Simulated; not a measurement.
Reactions of C$_{2}$H$_{3}$AlO$_{2}$, SMILES `C#[C][Al]([OH])[OH]`.

Program: an electronic-structure code. Geometries: PBE0-D4/def2-TZVP. ΔE: electronic, gas phase. CCSD(T)/CBS adds triple-zeta CCSD(T) − MP2 to the extrapolated MP2 energy (def2 sets, frozen cores). This one scheme is used for every species, atoms too. Open shells (•) are unrestricted, without spin–orbit coupling. Spin–orbit coupling would lower the free atoms: a little for Al, C, O. For Br, Ge outer-core shells are correlated without core-valence functions, so the limit isn't a true one: a few kJ/mol of doubt a bond, and 10 to 20 or more in all where bonds break to atoms. Scalar relativity is left out up to krypton. Each species was taken in one conformer, which may not be the lowest.

Problem. Order these by ΔE at CCSD(T)/CBS, lowest first. (Estimate.)
A. `C#[C][Al]([OH])[OH]` → Al• + 2 C• + 3 H• + 2 O•
B. `C#[C][Al]([OH])[OH]` + H–F → `[OH][Al]([OH])[F]` + `C#C`
C. `C#[C][Al]([OH])[OH]` + CH₃OH → `C[O][Al]([OH])[OH]` + `C#C`
D. `C#[C][Al]([OH])[OH]` + `[Cl][GeH3]` → `C#[C][GeH2][Cl]` + `[OH][AlH][OH]`
E. `C#[C][Al]([OH])[OH]` + H₂ → `C#[C][AlH][OH]` + H₂O
F. `C#[C][Al]([OH])[OH]` + `CNC` → `C[N](C)[Al]([OH])[OH]` + `C#C`
G. `C#[C][Al]([OH])[OH]` + HBr → `[OH][Al]([OH])[Br]` + `C#C`
H. `C#[C][Al]([OH])[OH]` + `[SiH3]S` → `C#CS[SiH3]` + `[OH][AlH][OH]`

Solution. B (-27.5 kcal/mol), G (-23.3 kcal/mol), C (-15.8 kcal/mol), F (-4.2 kcal/mol), D (+11.1 kcal/mol), H (+24.6 kcal/mol), E (+27.9 kcal/mol), A (+825.7 kcal/mol).

Largest T1 diagnostic: 0.018, for Al•.

Wall-clock times of runs on species here (2 to 14 atoms): PBE0-D4/def2-TZVP relaxation (18 runs), 0.15 to 32 s each; PBE0-D4/def2-TZVP vibrational analysis (18 runs), 0.15 s to 2.7 min each. They ran on 2 to 4 threads of various AMD EPYC, Arm Neoverse and Intel Xeon processors (where recorded). Some hosts were shared, and the program was a development build.
